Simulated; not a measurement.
Stepwise reaction of `CO[SiH2]OC` with ammonia, as a gas-phase model of exchange steps in deposition or etching. ΔE in kJ/mol.

Calculated with an electronic-structure code (gas phase, PBE0-D4/def2-TZVP geometries, no zero-point term in ΔE). CCSD(T)/CBS is the MP2 limit (def2-TZVPP, def2-QZVPP) plus CCSD(T) − MP2 in def2-TZVPP, frozen cores. This one scheme is used for every species. Functionals use def2-TZVPP. B3LYP here is the variant with VWN-RPA as its local correlation; programs differ in this. One conformer a species, not always the lowest.

```
step                                reaction  PBE-D4  B3LYP-D4  ωB97M-V  CCSD(T)/CBS
   2  `CO[SiH2]N` + NH₃ → `N[SiH2]N` + CH₃OH    46.3      50.8     49.3         49.2
```

(1) Give the row of step 1, `CO[SiH2]OC` + NH₃ → `CO[SiH2]N` + CH₃OH. (Best estimate.)

(2) By hand: ΔE of the 2 steps together at CCSD(T)/CBS.

Answers

(1) The calculation gave: 
```csv
step,reaction,PBE-D4,B3LYP-D4,ωB97M-V,CCSD(T)/CBS
1,`CO[SiH2]OC` + NH₃ → `CO[SiH2]N` + CH₃OH,43.3,49.0,46.6,48.0
```

(2) (48.0) + (49.2) = 97.2 kJ/mol, or 48.6 kJ/mol a step.

In ΔE the steps differ by no more than 1.2 kJ/mol. All are uphill at CCSD(T)/CBS. PBE-D4 differs from CCSD(T)/CBS by -4.7 to -2.9 kJ/mol a step. Isolated molecules leave out the surface, adducts and barriers. Largest T1 diagnostic: 0.011.

Wall-clock times of runs on species here (4 to 13 atoms): PBE-D4/def2-TZVPP single point (5 runs), 1.1 to 2.9 s each; PBE0-D4/def2-TZVP vibrational analysis (4 runs), 7.5 s to 3.4 min each. They ran on 2 to 4 threads of AMD EPYC 7R13 or Intel Xeon Platinum 8259CL (where recorded). Some hosts were shared with other jobs. The program was a development build.
